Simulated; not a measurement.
Reactions of CH6BClOSi (`CB[SiH](O)Cl`).

Computed with an electronic-structure code on PBE0-D4/def2-TZVP structures; ΔE is electronic, products minus reactants. CCSD(T)/CBS adds triple-zeta CCSD(T) − MP2 to the extrapolated MP2 energy (def2 sets, frozen cores). This one scheme is used for every species. DFT in def2-TZVPP. For Ge outer-core shells are correlated without core-valence functions, which leaves a few kJ/mol of doubt a bond. Scalar relativity is left out up to krypton. Each species was taken in one conformer, which may not be the lowest. Close contacts that the SMILES don't draw, and that count in the energies: S···B 2.13 Å in `CB[SiH](O)S`.

| reaction | PBE0-D4 (kcal/mol) | ωB97X-V (kcal/mol) |
| --- | --- | --- |
| `CB[SiH](O)Cl` + `N[SiH](O)Cl` → `O[Si@@H](Cl)N[Si@@H](O)Cl` + `BC` | -21.6 | -23.5 |
| `CB[SiH](O)Cl` + `O[SiH](O)O` → `O[SiH](O)O[SiH](O)Cl` + `BC` | -34.2 | -36.8 |
| `CB[SiH](O)Cl` + `[SH][GeH2][Cl]` → `O[SiH](Cl)[S][GeH2][Cl]` + `BC` | -21.0 | -21.3 |
| `CB[SiH](O)Cl` + `C[SiH2]NCF` → `CBN[SiH2]C` + `O[SiH](Cl)CF` | -40.1 | -40.5 |
| `CB[SiH](O)Cl` + `O[SiH2]N[SiH](O)Cl` → `O[Si@@H](Cl)N[Si@@H](O)Cl` + `CB[SiH2]O` | -1.0 | -0.8 |
| `CB[SiH](O)Cl` + `COB(O)S` → `CB[SiH](O)S` + `COB(O)Cl` | 2.9 | 6.9 |
| `CB[SiH](O)Cl` + HCl → `O[SiH](Cl)Cl` + `BC` | -28.1 | -29.6 |
| `CB[SiH](O)Cl` + NH₃ → `N[SiH](O)Cl` + `BC` | -19.2 | -21.4 |
| `CB[SiH](O)Cl` + `CCCF` → `CBCC` + `O[SiH](Cl)CF` | -6.7 | -7.2 |

Q: Give the CCSD(T)/CBS values in the same order. (Best estimate.)

A: The calculation gave: -24.0, -37.4, -22.4, -42.2, -0.7, 6.0, -29.7, -21.6, -7.3 kcal/mol.

Largest T1 diagnostic: 0.012, for `COB(O)S`.

Wall-clock times of runs on species here (2 to 15 atoms): PBE0-D4/def2-TZVPP single point (21 runs), 0.2 to 8.5 s each on 2 to 4 threads, plus one NVIDIA H100 GPU for 4 of the runs; PBE0-D4/def2-TZVP vibrational analysis (10 runs), 1.5 s to 3.6 min each on 2 to 4 threads. They ran on various AMD EPYC, Arm Neoverse and Intel Xeon processors (where recorded). Some hosts and some GPUs were shared, and the program was a development build.
